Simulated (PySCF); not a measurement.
These 4 structures share the formula [C7H14P]+ (charge +1). Theory: PBE0-D3(BJ)/def2-SVP geometry optimisation, gas phase in PySCF 2.14.0. One conformer each; no zero-point energy, no entropy. No frequencies were run at this level. Point groups hold within 0.08 Å.

Question: Rank from lowest to highest electronic energy at this level (kJ/mol).
A. `[CH2:1]=[CH:2][CH2:3][P@H+:4]([CH3:5])[C:6](=[CH2:7])[CH3:8]` (charge +1) with C1–C2–C3–P4 106°, C2–C3–P4–C5 -61°, C3–P4–C6–C7 -117°
B. `C1C[PH+]2CCC1CC2`
C. `C[P@+]12CC[C@H](CC1)C2`
D. `[CH3:1][C:2]1=[CH:3][CH2:4][P+:5]([CH3:6])([CH3:7])[CH2:8]1` (charge +1) with C2–C3–C4–P5 15°, C3–C4–P5–C6 94°, C4–P5–C8–C2 20°, C1–C2–C8–P5 167°

Answer: C (0.0), B (29.2), D (34.7), A (203.6).

Neighbours under 21 kJ/mol apart (C1C[PH+]2CCC1CC2 and CC1=CC[P+](C)(C)C1) can change places with a better method, another conformer or zero-point energy.

| SMILES | E (Eh) | E rel (kJ/mol) | dipole about centre of mass (D) | point group | A, B, C (MHz) |
| --- | --- | --- | --- | --- | --- |
| C[P@+]12CC[C@H](CC1)C2 | -615.57992 | 0.0 | 2.11 | Cs | 2697, 1694, 1459 |
| C1C[PH+]2CCC1CC2 | -615.56879 | 29.2 | 2.26 | C3 | 2122, 1878, 1876 |
| CC1=CC[P+](C)(C)C1 | -615.56672 | 34.7 | 3.04 | C1 | 2955, 1166, 1121 |
| C=CC[P@H+](C)C(=C)C | -615.50236 | 203.6 | 1.33 | C1 | 3113, 900.0, 876.4 |

Question: How do the relative energies change in single points at PBE0/pcSseg-1 (no added dispersion term) on the same geometries?

Answer: 
| SMILES | PBE0-D3(BJ)/def2-SVP (kJ/mol) | PBE0/pcSseg-1 (kJ/mol) | shift |
| --- | --- | --- | --- |
| C[P@+]12CC[C@H](CC1)C2 | 0.0 | 0.0 | 0.0 |
| C1C[PH+]2CCC1CC2 | 29.2 | 33.4 | +4.2 |
| CC1=CC[P+](C)(C)C1 | 34.7 | 23.9 | -10.8 |
| C=CC[P@H+](C)C(=C)C | 203.6 | 183.2 | -20.4 |

Each column counts from its own lowest isomer. The lowest isomer stays, but the order above it changes; the largest shift is 20.4 kJ/mol.

Question: As an exercise, what shares would exp(−E/RT) give at 1000 K from these electronic energies alone (no entropy, no degeneracies)?

Answer: RT = 8.314 kJ/mol: C[P@+]12CC[C@H](CC1)C2 95.7 %, C1C[PH+]2CCC1CC2 2.8 %, CC1=CC[P+](C)(C)C1 1.5 %, C=CC[P@H+](C)C(=C)C under 0.1 %.

Wall-clock times with 22 atoms in the input: PBE0/pcSseg-1 NMR shielding (4 runs), 20 to 48 s each; PBE0-D3(BJ)/def2-SVP geometry optimisation (4 runs), 76 s to 2.5 min each. They ran on one thread of various AMD EPYC, Arm Neoverse and Intel Xeon processors. This isn't a like-for-like benchmark. The hosts were shared with other jobs.
